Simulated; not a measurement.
Pa2+, 89 electrons, occupied as [Rn] 5f2 6d1.

Method: scalar-relativistic Kohn-Sham, r2SCAN, spin-polarised, spherical densities, finite nucleus; open shells are filled with parallel spins first (spin-orbit coupling, left out, can overturn this in heavy ions); meta-GGA in the generalised Kohn-Sham scheme; Fermi nuclear charge, rms radius 5.6995 fm; computed with a radial shooting solver on a logarithmic mesh with Libxc functionals.

Energy parts (hartree):
part                       energy
total                 -27193.1803
kinetic                31801.3046
electron-nucleus      -68634.4856
Hartree                10102.7043
exchange-correlation    -462.7036

Orbitals (lengths in bohr, moments of r in powers of bohr; r(max) is where P^2 peaks):
orbital	occ.	eigenvalue (hartree)	r(max)	<r>
1s up	1	-4153.779	0.008288	0.01388
1s down	1	-4153.780	0.008288	0.01388
2s up	1	-775.1379	0.04911	0.05826
2s down	1	-775.1373	0.04911	0.05826
2p up	3	-646.7150	0.04184	0.05413
2p down	3	-646.7145	0.04184	0.05413
3s up	1	-195.8429	0.1388	0.1502
3s down	1	-195.8348	0.1388	0.1502
3p up	3	-159.9553	0.1413	0.1542
3p down	3	-159.9469	0.1413	0.1542
3d up	5	-128.1309	0.1156	0.1403
3d down	5	-128.1242	0.1156	0.1403
4s up	1	-50.19045	0.3096	0.3258
4s down	1	-50.18590	0.3096	0.3259
4p up	3	-38.41704	0.3301	0.3502
4p down	3	-38.41387	0.3301	0.3502
4d up	5	-26.29774	0.3335	0.3640
4d down	5	-26.29392	0.3335	0.3641
4f up	7	-13.40855	0.2914	0.3624
4f down	7	-13.40108	0.2915	0.3623
5s up	1	-11.45940	0.6478	0.6844
5s down	1	-11.43301	0.6472	0.6836
5p up	3	-7.86117	0.7183	0.7693
5p down	3	-7.82380	0.7175	0.7681
5d up	5	-3.97661	0.8148	0.9079
5d down	5	-3.92697	0.8136	0.9060
5f up	2	-0.56290	1.111	1.539
5f down	0	-0.49497	1.105	1.519
6s up	1	-2.20751	1.390	1.517
6s down	1	-2.15257	1.391	1.521
6p up	3	-1.33912	1.655	1.849
6p down	3	-1.28424	1.653	1.847
6d up	1	-0.52409	2.314	2.757
6d down	0	-0.44993	2.273	2.746

The highest occupied level is 6d up at -14.261 eV. Spin moment in Bohr magnetons: 3. The density falls to 0.001 e/bohr^3 at r = 4.07 bohr.

Timing: the calculation behind this needed 0.41 s of wall time on one thread (processor not recorded).
